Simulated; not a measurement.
The numbers below are computed, except where a source is named.
Cf III, configuration [Rn] 5f10. Code: a radial shooting solver on a logarithmic mesh with Libxc functionals. Model: scalar-relativistic Kohn-Sham, LDA (Slater exchange, Perdew-Wang correlation), spin-polarised, spherical densities, point nucleus; open shells are filled with parallel spins first (spin-orbit coupling, left out, can overturn this in heavy ions).

Radial electron density D(r) = 4 pi r^2 rho(r):

r (bohr)   D(r) (e/bohr)   spin D(r)
0.0006029          16.83  -0.0000192
0.0008236          24.88  -0.0000281
0.001125           36.20  -0.0000402
0.00155            51.93  -0.0000562
0.002117           71.56  -0.0000748
0.002892           94.58  -0.0000937
0.003951           118.2   -0.000108
0.005441           137.4   -0.000111
0.007433           144.8   -0.000101
0.01016            138.5  -0.0000966
0.01398            127.0   -0.000166
0.01911            131.7   -0.000421
0.0261             163.6   -0.000973
0.03594            195.1    -0.00160
0.04911            181.6    0.000755
0.06709            155.6      0.0242
0.09165            179.7       0.135
0.1262             180.4       0.465
0.1724             126.3       0.943
0.2356             136.3       0.996
0.3244             119.2       0.235
0.4432             58.75       0.225
0.6055             48.25        2.28
0.8338             34.89        4.05
1.139              19.57        3.31
1.556              10.77        1.56
2.126              3.914       0.435
2.928             0.6959      0.0672
4                0.05882     0.00597
5.464           0.002237    0.000192

D(r) has 4 maxima, at r = 0.00749, 0.0386, 0.109, 0.263 bohr, and minima at 0.0155, 0.0682, 0.190 bohr, inside which lie 1.81, 10.76, 30.22 electrons.

The calculation behind this took 0.55 s of wall time on one thread (processor not recorded).
